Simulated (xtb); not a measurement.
F₆Ga₂, singlet, at a GFN2-xTB geometry (such geometries of metal compounds can be far from the true shape), atoms displaced at random by about 0.06 Å a coordinate; GFN2-xTB (xtb 6.7.1).

xtb was given this input:
```
$ xtb mol.xyz --gfn 2 --chrg 0 --uhf 0 --opt --json

# file mol.xyz
8

Ga     1.46531000     0.05088066    -0.01822895
Ga    -1.49991194    -0.04528845     0.02948580
F      0.10969176     1.30391113     0.05907672
F      2.14985309     0.06885174     1.54551462
F      2.24042375     0.03314907    -1.58833756
F     -0.05281849    -1.22307860     0.05879936
F     -2.18452291    -0.05202547     1.52067360
F     -2.28760678     0.10773079    -1.52287628
```

What the program printed (banner, timings and long lists left out):

```
   ID    Z sym.   atoms
    1   31 Ga     1, 2
    2    9 F      3-8

           -------------------------------------------------
          |                Calculation Setup                |
           -------------------------------------------------

molecular fragmentation (1/2 indicates fragments):
11111112
# atoms in fragment 1/2:     7     1
 fragment masses (1/2) :      234.44       19.00
CMA distance (Bohr)    :   5.607
constraining FC (au)   :  0.0500

           -------------------------------------------------
          |                 G F N 2 - x T B                 |
           -------------------------------------------------

          ...................................................
          :                      SETUP                      :
          :.................................................:
          :  # basis functions                  44          :
          :  # atomic orbitals                  42          :
          :  # shells                           18          :
          :  # electrons                        48          :
          :  max. iterations                   250          :
          :  Hamiltonian                  GFN2-xTB          :
          :  restarted?                      false          :
          :  GBSA solvation                  false          :
          :  PC potential                    false          :
          :  electronic temp.          300.0000000     K    :
          :  accuracy                    1.0000000          :
          :  -> integral cutoff          0.2500000E+02      :
          :  -> integral neglect         0.1000000E-07      :
          :  -> SCF convergence          0.1000000E-05 Eh   :
          :  -> wf. convergence          0.1000000E-03 e    :
          :  Broyden damping             0.4000000          :
          :  net charge                          0          :
          :  unpaired electrons                  0          :
          ...................................................

 iter      E             dE          RMSdq      gap      omega  full diag
   1    -31.0170783 -0.310171E+02  0.196E+01    6.20       0.0  T
   2    -31.1451710 -0.128093E+00  0.147E+01    4.72       1.0  T
   3    -31.1433734  0.179753E-02  0.313E+00    5.25       1.0  T
   4    -31.1501376 -0.676421E-02  0.110E+00    4.84       1.0  T
   5    -31.1505186 -0.380981E-03  0.571E-01    4.96       1.0  T
   6    -31.1505865 -0.679048E-04  0.397E-02    4.93       1.0  T
   7    -31.1505951 -0.861257E-05  0.362E-02    4.94       1.0  T
   8    -31.1505961 -0.957329E-06  0.635E-03    4.94       5.6  T
   9    -31.1505961 -0.953914E-09  0.246E-03    4.94      14.4  T
  10    -31.1505961 -0.328935E-08  0.686E-04    4.94      51.6  T
  11    -31.1505961 -0.139861E-08  0.252E-04    4.94     140.1  T

   *** convergence criteria satisfied after 11 iterations ***

         :::::::::::::::::::::::::::::::::::::::::::::::::::::
         ::                     SUMMARY                     ::
         :::::::::::::::::::::::::::::::::::::::::::::::::::::
         :: total energy             -31.127537358696 Eh    ::
         :: gradient norm              0.045097393142 Eh/a0 ::
         :: HOMO-LUMO gap              4.937961549816 eV    ::
         ::.................................................::
         :: SCC energy               -31.150592306802 Eh    ::
         :: -> isotropic ES            0.125784803945 Eh    ::
         :: -> anisotropic ES          0.001690765200 Eh    ::
         :: -> anisotropic XC         -0.004914381022 Eh    ::
         :: -> dispersion             -0.005239058236 Eh    ::
         :: repulsion energy           0.023054948106 Eh    ::
         :: add. restraining           0.000000000000 Eh    ::
         :: total charge              -0.000000000000 e     ::
         :::::::::::::::::::::::::::::::::::::::::::::::::::::

      -----------------------------------------------------------
[...]
 * total energy  :   -31.1275374 Eh     change       -0.1073666E-09 Eh
 * total energy  :   -31.1295660 Eh     change       -0.2028645E-02 Eh
 * total energy  :   -31.1315241 Eh     change       -0.1958071E-02 Eh
 * total energy  :   -31.1317742 Eh     change       -0.2501736E-03 Eh
 * total energy  :   -31.1318721 Eh     change       -0.9788945E-04 Eh
 * total energy  :   -31.1319651 Eh     change       -0.9298174E-04 Eh
 * total energy  :   -31.1320301 Eh     change       -0.6496047E-04 Eh
 * total energy  :   -31.1320754 Eh     change       -0.4534298E-04 Eh
 * total energy  :   -31.1321061 Eh     change       -0.3071307E-04 Eh
 * total energy  :   -31.1321198 Eh     change       -0.1370424E-04 Eh
 * total energy  :   -31.1321233 Eh     change       -0.3499800E-05 Eh
   *** GEOMETRY OPTIMIZATION CONVERGED AFTER 11 ITERATIONS ***
         :: total energy             -31.132123340169 Eh    ::
[...]
        21        2.0000           -0.5661892             -15.4068
        22        2.0000           -0.5656941             -15.3933
        23        2.0000           -0.5618139             -15.2877
        24        2.0000           -0.5606824             -15.2569 (HOMO)
        25                         -0.3690376             -10.0420 (LUMO)
        26                         -0.3628299              -9.8731
        27                         -0.1290809              -3.5125
        28                         -0.1251326              -3.4050
        29                         -0.0647750              -1.7626
        30                         -0.0638416              -1.7372
        31                          0.0017394               0.0473
        32                          0.0071216               0.1938
        33                          0.0397266               1.0810
        34                          0.0813944               2.2149
        35                          0.1998472               5.4381
       ...                                ...                  ...
        42                          1.4000204              38.0965
      -------------------------------------------------------------
                  HL-Gap            0.1916448 Eh            5.2149 eV
             Fermi-level           -0.4648600 Eh          -12.6495 eV

     #   Z          covCN         q      C6AA      α(0)
     1  31 Ga       3.228     0.426   208.031    32.345
     2  31 Ga       3.228     0.427   208.027    32.345
     3   9 F        1.349    -0.148    10.698     3.865
     4   9 F        0.694    -0.139    10.640     3.851
     5   9 F        0.694    -0.140    10.644     3.852
     6   9 F        1.349    -0.148    10.700     3.865
     7   9 F        0.694    -0.139    10.641     3.852
     8   9 F        0.694    -0.139    10.640     3.851

 Mol. C6AA /au·bohr⁶  :       2181.846319
 Mol. C8AA /au·bohr⁸  :     142477.497291
 Mol. α(0) /au        :         87.826412

Wiberg/Mayer (AO) data.
largest (>0.10) Wiberg bond orders for each atom

 ---------------------------------------------------------------------------
     #   Z sym  total        # sym  WBO       # sym  WBO       # sym  WBO
 ---------------------------------------------------------------------------
     1  31 Ga   3.567 --     4 F    1.198     5 F    1.197     3 F    0.586
                             6 F    0.581
     2  31 Ga   3.566 --     8 F    1.198     7 F    1.198     6 F    0.585
                             3 F    0.581
     3   9 F    1.453 --     1 Ga   0.586     2 Ga   0.581
     4   9 F    1.415 --     1 Ga   1.198     5 F    0.109
     5   9 F    1.415 --     1 Ga   1.197     4 F    0.109
     6   9 F    1.453 --     2 Ga   0.585     1 Ga   0.581
     7   9 F    1.415 --     2 Ga   1.198     8 F    0.109
     8   9 F    1.415 --     2 Ga   1.198     7 F    0.109
 ---------------------------------------------------------------------------

Topologies differ in total number of bonds
Writing topology from bond orders to xtbtopo.mol

molecular dipole:
                 x           y           z       tot (Debye)
 q only:       -0.003       0.002       0.002
   full:       -0.004       0.004       0.005       0.019
molecular quadrupole (traceless):
                xx          xy          yy          xz          yz          zz
 q only:       -0.216       0.029       2.436       0.000       0.075      -2.220
  q+dip:       -6.999       0.034       7.209       0.050       0.120      -0.210
   full:       -2.972       0.076       9.158      -0.010       0.247      -6.186

optimized geometry written to: xtbopt.xyz

           -------------------------------------------------
          | TOTAL ENERGY              -31.132123340169 Eh   |
          | GRADIENT NORM               0.000674988970 Eh/α |
          | HOMO-LUMO GAP               5.214921376151 eV   |
           -------------------------------------------------
```
